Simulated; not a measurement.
Nudged elastic band run: GaH5O

Input file:

```yaml
crystal:
  periodic: [false, false, false]
  atoms:
    - { symbol: Ga, position_ang: [0.025732, 0.107822, 0.072452] }
    - { symbol: H, position_ang: [-0.116838, 0.654071, 1.552221] }
    - { symbol: H, position_ang: [1.404944, 0.259648, -0.667837] }
    - { symbol: H, position_ang: [-1.298003, -0.071473, -0.775802] }
    - { symbol: O, position_ang: [0.132122, -1.992852, 0.650684] }
    - { symbol: H, position_ang: [-0.700394, -2.427684, 0.428265] }
    - { symbol: H, position_ang: [0.224836, -2.077329, 1.607617] }
basis:
  gaussian: { orbitals: def2-SVP }
hamiltonian:
  xc: pbe0
neb:
  order_check: false
  images: 9
  f_tol: 0.05
  max_iterations: 43
  final_atoms:
    - { symbol: Ga, position_ang: [0.03974859, -0.5360005, -0.40515925] }
    - { symbol: H, position_ang: [-0.0096234, 0.25575683, 2.20921318] }
    - { symbol: H, position_ang: [1.42733787, 0.15527127, -0.56843566] }
    - { symbol: H, position_ang: [-1.38639592, 0.09804289, -0.56144297] }
    - { symbol: O, position_ang: [0.15195407, -2.2910733, -0.06689833] }
    - { symbol: H, position_ang: [-0.69545577, -2.73878584, 0.01815607] }
    - { symbol: H, position_ang: [0.14483355, -0.49100834, 2.24216696] }
  initial_path:
    images:
      - { positions_ang: [[0.025732, 0.107822, 0.072452], [-0.116838, 0.654071, 1.552221], [1.404944, 0.259648, -0.667837], [-1.298003, -0.071473, -0.775802], [0.132122, -1.992852, 0.650684], [-0.700394, -2.427684, 0.428265], [0.224836, -2.077329, 1.607617]] }
      - { positions_ang: [[0.02021604, 0.0867755, 0.05892936], [-0.09050075, 0.52123741, 1.62672166], [1.39412947, 0.20870036, -0.69266089], [-1.3120463, -0.05504979, -0.77429606], [0.12309512, -1.99096189, 0.65054366], [-0.65353803, -2.45470005, 0.34957743], [0.19104344, -1.86379854, 1.64878483]] }
      - { positions_ang: [[0.01470007, 0.065729, 0.04540672], [-0.06416349, 0.38840383, 1.70122232], [1.38331493, 0.15775272, -0.71748478], [-1.32608959, -0.03862659, -0.77279012], [0.11406824, -1.98907179, 0.65040332], [-0.60668205, -2.4817161, 0.27088987], [0.15725089, -1.65026808, 1.68995267]] }
      - { positions_ang: [[0.00918411, 0.04468251, 0.03188408], [-0.03782624, 0.25557024, 1.77572298], [1.3725004, 0.10680507, -0.74230868], [-1.34013289, -0.02220338, -0.77128418], [0.10504137, -1.98718168, 0.65026298], [-0.55982608, -2.50873215, 0.1922023], [0.12345833, -1.43673761, 1.7311205]] }
      - { positions_ang: [[0.00366815, 0.02363601, 0.01836144], [-0.01148899, 0.12273666, 1.85022364], [1.36168586, 0.05585743, -0.76713257], [-1.35417618, -0.00578017, -0.76977823], [0.09601449, -1.98529157, 0.65012265], [-0.51297011, -2.5357482, 0.11351474], [0.08966578, -1.22320715, 1.77228834]] }
      - { positions_ang: [[-0.00184781, 0.00258951, 0.00483881], [0.01484827, -0.01009693, 1.9247243], [1.35087133, 0.00490979, -0.79195646], [-1.36821948, 0.01064303, -0.76827229], [0.08698761, -1.98340146, 0.64998231], [-0.46611413, -2.56276425, 0.03482717], [0.05587322, -1.00967669, 1.81345617]] }
      - { positions_ang: [[0.00647147, -0.10512849, -0.07716081], [0.00995393, 0.04307382, 1.98162207], [1.36616464, 0.03498208, -0.7472523], [-1.37185477, 0.028123, -0.72690643], [0.0999809, -2.04493583, 0.50660618], [-0.51198246, -2.59796857, 0.03149295], [0.07366529, -0.90594302, 1.89919833]] }
      - { positions_ang: [[0.01479075, -0.21284649, -0.15916042], [0.0050596, 0.09624457, 2.03851985], [1.38145795, 0.06505438, -0.70254814], [-1.37549005, 0.04560298, -0.68554056], [0.1129742, -2.1064702, 0.36323005], [-0.55785079, -2.63317289, 0.02815873], [0.09145735, -0.80220935, 1.98494049]] }
      - { positions_ang: [[0.02311003, -0.3205645, -0.24116003], [0.00016527, 0.14941533, 2.09541763], [1.39675126, 0.09512667, -0.65784398], [-1.37912534, 0.06308295, -0.6441747], [0.12596749, -2.16800456, 0.21985392], [-0.60371912, -2.66837721, 0.02482451], [0.10924942, -0.69847568, 2.07068265]] }
      - { positions_ang: [[0.03142931, -0.4282825, -0.32315964], [-0.00472907, 0.20258608, 2.1523154], [1.41204457, 0.12519897, -0.61313982], [-1.38276063, 0.08056292, -0.60280884], [0.13896078, -2.22953893, 0.0764778], [-0.64958744, -2.70358152, 0.02149029], [0.12704148, -0.59474201, 2.15642481]] }
      - { positions_ang: [[0.03974859, -0.5360005, -0.40515925], [-0.0096234, 0.25575683, 2.20921318], [1.42733787, 0.15527127, -0.56843566], [-1.38639592, 0.09804289, -0.56144297], [0.15195407, -2.2910733, -0.06689833], [-0.69545577, -2.73878584, 0.01815607], [0.14483355, -0.49100834, 2.24216696]] }
```

Run as:

```bash
$ dft run input.yaml --threads 1 --pin off --max-ram 2048MiB --backend cpu --events-out ev --progress --plain --runs-dir out
```

Output, in part (warnings, iteration lines, the closing report on the highest movable image, with atoms numbered from 0):

```
NEB end point (image 0): max|allowed force component| = 2.499e-2 eV/Å (the criterion of neb.relax_end_points is 1.000e-2)
NEB end point (image 10): max|allowed force component| = 2.426e-2 eV/Å (the criterion of neb.relax_end_points is 1.000e-2)
NEB iter   1: max|band force component| = 3.918e0 eV/Å  barrier→ = 2.1219 eV  barrier← = 1.8572 eV  Δτ_max = 0.2000 Å  (250 SCF iters)
NEB iter   2: max|band force component| = 2.348e0 eV/Å  barrier→ = 1.2220 eV  barrier← = 0.9573 eV  Δτ_max = 0.2000 Å  (230 SCF iters)
NEB iter   3: max|band force component| = 4.292e0 eV/Å  barrier→ = 1.0702 eV  barrier← = 0.8055 eV  Δτ_max = 0.1002 Å  (218 SCF iters)
NEB iter   4: max|band force component| = 6.284e-1 eV/Å  barrier→ = 1.0450 eV  barrier← = 0.7803 eV  Δτ_max = 0.0562 Å  (208 SCF iters)
NEB iter   5: max|band force component| = 2.972e-1 eV/Å  barrier→ = 1.0182 eV  barrier← = 0.7535 eV  CI = image 5  Δτ_max = 0.0486 Å  (200 SCF iters)
NEB iter   6: max|band force component| = 1.301e-1 eV/Å  barrier→ = 1.0299 eV  barrier← = 0.7652 eV  CI = image 5  Δτ_max = 0.0309 Å  (201 SCF iters)
NEB iter   7: max|band force component| = 1.900e-1 eV/Å  barrier→ = 1.0282 eV  barrier← = 0.7635 eV  CI = image 5  Δτ_max = 0.0154 Å  (194 SCF iters)
NEB iter   8: max|band force component| = 8.586e-2 eV/Å  barrier→ = 1.0277 eV  barrier← = 0.7630 eV  CI = image 5  Δτ_max = 0.0095 Å  (194 SCF iters)
NEB iter   9: max|band force component| = 3.836e-2 eV/Å  barrier→ = 1.0275 eV  barrier← = 0.7628 eV  CI = image 5  Δτ_max = 0.0000 Å  (393 SCF iters)
Total energy: -54487.59186655 eV, -2002.3820680794 hartree
Atom 0 at     0.043403    -0.207185    -0.136970 Å, force     0.001035     0.004010     0.010535 eV/Å
Atom 1 at    -0.005971    -0.113723     1.705724 Å, force    -0.003896    -0.000827    -0.008094 eV/Å
Atom 2 at     1.437816     0.311231    -0.591825 Å, force     0.003101     0.003101    -0.003875 eV/Å
Atom 3 at    -1.390434     0.137316    -0.652005 Å, force    -0.003604     0.000282     0.000495 eV/Å
Atom 4 at     0.172429    -2.028713     0.570082 Å, force     0.010511    -0.017562     0.003628 eV/Å
Atom 5 at    -0.619216    -2.574094     0.485468 Å, force    -0.007900     0.004119    -0.003405 eV/Å
Atom 6 at     0.034373    -1.072630     1.487126 Å, force     0.000754     0.006877     0.000716 eV/Å
Dipole moment:    -0.279781    -0.107443    -0.030727 e Å
```

The run converged. A vibrational analysis at the climbing image gives one clearly imaginary mode, 1188i cm⁻¹: a first-order saddle point. The orbitals stay closed-shell, which can raise the energy where a bond breaks towards radicals; this wasn't checked here.

Final band (atoms are numbered from 1 in the order of the input):

```tsv
image	path coordinate (Å)	energy (kcal/mol)	Ga1–H2 (Å)	O5–H7 (Å)	H2–H7 (Å)
0	0.00	0.0	1.58	0.97	2.75
1	0.31	0.4	1.59	0.97	2.42
2	0.61	2.0	1.60	0.97	2.03
3	0.92	5.4	1.62	0.98	1.65
4	1.22	14.4	1.72	1.07	1.30
5	1.53	23.7	1.85	1.33	0.98
6	1.85	16.9	2.03	1.67	0.82
7	2.16	9.9	2.26	2.01	0.77
8	2.48	7.1	2.48	2.32	0.77
9	2.80	6.2	2.66	2.61	0.76
10	3.11	6.1	2.73	2.93	0.76
```

The run took 4.9 min on 1 thread of AMD EPYC 7R43 64-Core Processor (Zen 3) (shared host), peak memory 0.15 GiB.
